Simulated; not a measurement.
Molecular dynamics of MgH16Cl2O8

Input:

```yaml
accuracy: low
crystal:
  lattice:
    - [6.506109, 0.0, 0.0]
    - [0.0, 6.506109, 0.0]
    - [0.0, 0.0, 6.506109]
  atoms:
    - { symbol: O, position: [0.47498969, 0.03903418, 0.55952803] }
    - { symbol: H, position: [0.53718149, 0.11907822, 0.67080942] }
    - { symbol: H, position: [0.59793871, -0.00513742, 0.48459962] }
    - { symbol: O, position: [0.32450222, 0.66594398, 0.6837847] }
    - { symbol: H, position: [0.37398916, 0.79836567, 0.62498876] }
    - { symbol: H, position: [0.20679119, 0.63131217, 0.59758005] }
    - { symbol: O, position: [0.88006348, 0.83801456, 0.92888008] }
    - { symbol: H, position: [1.01337875, 0.79852737, 0.87059318] }
    - { symbol: H, position: [0.78577247, 0.77584215, 0.82830105] }
    - { symbol: O, position: [0.70511442, 0.48061974, 0.74747687] }
    - { symbol: H, position: [0.74611337, 0.4480553, 0.6061809] }
    - { symbol: H, position: [0.5578762, 0.51760478, 0.73053178] }
    - { symbol: O, position: [0.16268203, 0.04065373, 0.1587976] }
    - { symbol: H, position: [0.08568769, -0.00637477, 0.29134167] }
    - { symbol: H, position: [0.26474834, -0.07176813, 0.1541] }
    - { symbol: O, position: [0.0858656, 0.40397777, -0.02994953] }
    - { symbol: H, position: [-0.00333306, 0.50956045, 0.03292389] }
    - { symbol: H, position: [0.1838127, 0.37911747, 0.08241707] }
    - { symbol: O, position: [0.47683663, 0.75098234, 0.18376019] }
    - { symbol: H, position: [0.54680074, 0.63145027, 0.24566062] }
    - { symbol: H, position: [0.59139492, 0.84184542, 0.15085692] }
    - { symbol: O, position: [0.55660631, 0.12835434, -0.03331953] }
    - { symbol: H, position: [0.54221651, 0.24101215, 0.07012567] }
    - { symbol: H, position: [0.41541893, 0.08231033, -0.05598508] }
    - { symbol: Mg, position: [-0.10353556, 0.14572622, 1.00948095] }
    - { symbol: Cl, position: [0.92968385, 0.87190001, 0.48097707] }
    - { symbol: Cl, position: [0.75678383, 0.35399581, 0.28393745] }
basis:
  ecutwfc: 420.0
kpoints:
  mp_grid: { grid: [1, 1, 1] }
hamiltonian:
  xc: pbe
scf:
  occupations: { method: fermi_dirac, width: 0.05 }
  lower_state_search: "off"
md:
  timestep: 0.75
  n_steps: 300
  ensemble: nvt_langevin
  temperature: 1000.0
  initial_velocities: maxwell_boltzmann
  seed: 96649
  friction: 0.02
```

Run as:

```bash
$ dft run input.yaml --threads 1 --pin off --max-ram 3072MiB --backend cpu --events-out ev --progress --plain --runs-dir out
```

It starts from a partly relaxed structure (largest force component 0.50 eV/Å).

Output, in part (step lines):

```
md step     0: t =     0.00 fs  T =   963.0 K  F+E_penalty+E_count = -8883.35997464 eV  E_kin = 3.360760 eV  (8 SCF iters)
md step     1: t =     0.75 fs  T =   856.9 K  F+E_penalty+E_count = -8883.13066656 eV  E_kin = 2.990766 eV  (8 SCF iters)
md step     2: t =     1.50 fs  T =   729.5 K  F+E_penalty+E_count = -8882.73008017 eV  E_kin = 2.545801 eV  (8 SCF iters)
md step     3: t =     2.25 fs  T =   662.9 K  F+E_penalty+E_count = -8882.44674307 eV  E_kin = 2.313691 eV  (8 SCF iters)
md step     4: t =     3.00 fs  T =   627.5 K  F+E_penalty+E_count = -8882.39448196 eV  E_kin = 2.190150 eV  (8 SCF iters)
md step     5: t =     3.75 fs  T =   684.1 K  F+E_penalty+E_count = -8882.49751356 eV  E_kin = 2.387405 eV  (7 SCF iters)
md step     6: t =     4.50 fs  T =   664.3 K  F+E_penalty+E_count = -8882.60722353 eV  E_kin = 2.318319 eV  (7 SCF iters)
md step     7: t =     5.25 fs  T =   707.9 K  F+E_penalty+E_count = -8882.62130218 eV  E_kin = 2.470418 eV  (7 SCF iters)
[... lines left out ...]
md step   300: t =   225.00 fs  T =  1140.2 K  F+E_penalty+E_count = -8882.47050503 eV  E_kin = 3.979186 eV  (8 SCF iters)
```

The steps, from the saved trajectory:

```tsv
time (fs)	T (K)	potential energy less start (eV)
0.0	963	0.000
7.5	544	1.352
15.0	712	1.393
22.5	717	1.788
30.0	894	1.794
37.5	917	1.626
45.0	957	1.401
52.5	1028	1.541
60.0	1023	1.212
67.5	999	1.415
75.0	1003	1.564
82.5	975	1.566
90.0	1060	1.355
97.5	1382	0.719
105.0	1103	1.156
112.5	1290	1.174
120.0	1214	1.486
127.5	1194	1.988
135.0	1294	2.196
142.5	1222	1.687
150.0	956	2.264
157.5	880	1.889
165.0	943	2.296
172.5	1021	2.316
180.0	1088	1.745
187.5	1137	1.534
195.0	1100	1.671
202.5	1105	1.880
210.0	1035	2.351
217.5	1112	1.668
225.0	1140	0.889
```

The run went to its last step. A run of 0.23 ps of so small a system gives no equilibrium averages. Limits of this set-up: coarse k mesh, low accuracy level.

Mean squared displacements from the first frame to the last, about the centre of mass: O 1.32 Å², H 3.67 Å², Mg 0.19 Å², Cl 0.33 Å².

Last frame:

```xyz
27
Lattice="6.5061 0.0000 0.0000 0.0000 6.5061 0.0000 0.0000 0.0000 6.5061" Properties=species:S:1:pos:R:3
O 2.823 -0.478 2.389
H 3.256 0.247 1.918
H 3.718 -0.964 2.745
O 2.191 3.309 3.366
H 2.494 4.038 2.742
H 1.356 3.769 3.602
O 6.860 5.537 6.258
H 7.683 5.005 6.125
H 6.433 5.210 7.111
O 5.034 3.284 5.291
H 5.279 2.815 4.462
H 5.272 4.271 4.943
O 0.549 1.321 1.230
H 1.506 1.394 1.379
H 0.211 0.596 1.816
O 0.892 1.459 -1.467
H 1.813 1.229 -1.253
H 0.860 1.346 -2.469
O 2.755 4.444 -0.191
H 2.809 3.618 -0.724
H 2.752 4.195 0.695
O 4.206 0.340 -1.245
H 3.866 -0.469 -0.773
H 4.130 0.106 -2.137
Mg -0.749 0.966 6.270
Cl 5.654 5.266 2.377
Cl 4.171 2.106 1.360
```

Run time: 9.1 min on 1 thread of Arm Neoverse V1, with other jobs on the host, peak memory 0.47 GiB.
